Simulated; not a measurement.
Neutral moscovium, configuration [Rn] 5f14 6d9.5 7s2 7p3.5 (fractional occupations, a model configuration).

Method: scalar-relativistic Kohn-Sham, PBE, spin-polarised, spherical densities, point nucleus; open shells are filled with parallel spins first (spin-orbit coupling, left out, can overturn this in heavy ions); computed with a radial shooting solver on a logarithmic mesh with Libxc functionals.

Energy parts (Ry):
| part | energy |
|---|---|
| total | -101314.8233 |
| kinetic | 141482.2298 |
| electron-nucleus | -276870.1218 |
| Hartree | 35517.0229 |
| exchange-correlation | -1443.9542 |

Orbitals (lengths in bohr, moments of r in powers of bohr; r(max) is where P^2 peaks):
orbital,occ.,eigenvalue (Ry),r(max),<r^4>,<r>,<1/r>
1s up,1,-15376.10,0.004770,5.028e-08,0.009176,209.5
1s down,1,-15376.10,0.004770,5.028e-08,0.009176,209.5
2s up,1,-3177.073,0.03209,5.998e-06,0.03870,49.10
2s down,1,-3177.071,0.03209,5.998e-06,0.03870,49.10
2p up,3,-2308.508,0.03070,8.055e-06,0.04013,32.56
2p down,3,-2308.505,0.03070,8.055e-06,0.04013,32.56
3s up,1,-856.7572,0.09381,0.0002169,0.1017,17.17
3s down,1,-856.7555,0.09381,0.0002169,0.1017,17.17
3p up,3,-626.6538,0.1042,0.0003487,0.1132,12.76
3p down,3,-626.6521,0.1042,0.0003487,0.1132,12.76
3d up,5,-500.5756,0.08666,0.0002848,0.1048,11.41
3d down,5,-500.5734,0.08666,0.0002848,0.1048,11.41
4s up,1,-248.5640,0.2086,0.004046,0.2171,7.433
4s down,1,-248.5612,0.2086,0.004046,0.2171,7.433
4p up,3,-174.5062,0.2377,0.007022,0.2479,5.821
4p down,3,-174.5036,0.2377,0.007022,0.2479,5.821
4d up,5,-126.6042,0.2408,0.008570,0.2563,5.188
4d down,5,-126.6013,0.2408,0.008570,0.2563,5.188
4f up,7,-83.15637,0.2024,0.007651,0.2425,4.817
4f down,7,-83.15359,0.2024,0.007651,0.2425,4.817
5s up,1,-66.72978,0.4146,0.05731,0.4267,3.516
5s down,1,-66.72386,0.4146,0.05731,0.4267,3.516
5p up,3,-42.00588,0.4820,0.1106,0.5006,2.796
5p down,3,-42.00066,0.4820,0.1106,0.5006,2.796
5d up,5,-24.37395,0.5291,0.1861,0.5624,2.393
5d down,5,-24.36831,0.5291,0.1859,0.5624,2.393
6s up,1,-13.34518,0.8116,0.9208,0.8555,1.624
6s down,1,-13.32846,0.8114,0.9193,0.8552,1.625
5f up,7,-8.37094,0.5769,0.4016,0.6559,1.972
5f down,7,-8.36241,0.5769,0.4005,0.6556,1.973
6p up,3,-6.45439,0.9940,2.390,1.076,1.230
6p down,3,-6.42913,0.9937,2.375,1.075,1.232
6d up,5,-1.72363,1.250,9.600,1.462,0.8857
6d down,4.5,-1.67905,1.247,9.186,1.450,0.8920
7s up,1,-1.49605,1.786,31.29,2.021,0.6379
7s down,1,-1.41440,1.772,30.17,2.001,0.6460
7p up,3,-0.38314,2.603,211.9,3.145,0.3984
7p down,0.5,-0.27883,2.596,258.6,3.240,0.3908

The highest occupied level is 7p down at -3.794 eV. Summed over all electrons, <r^2> = 96.64 bohr^2, which gives a Langevin (diamagnetic) susceptibility term of -76.5 x 10^-6 cm^3/mol.

The calculation behind this took 0.5 s of wall time on one thread (processor not recorded).
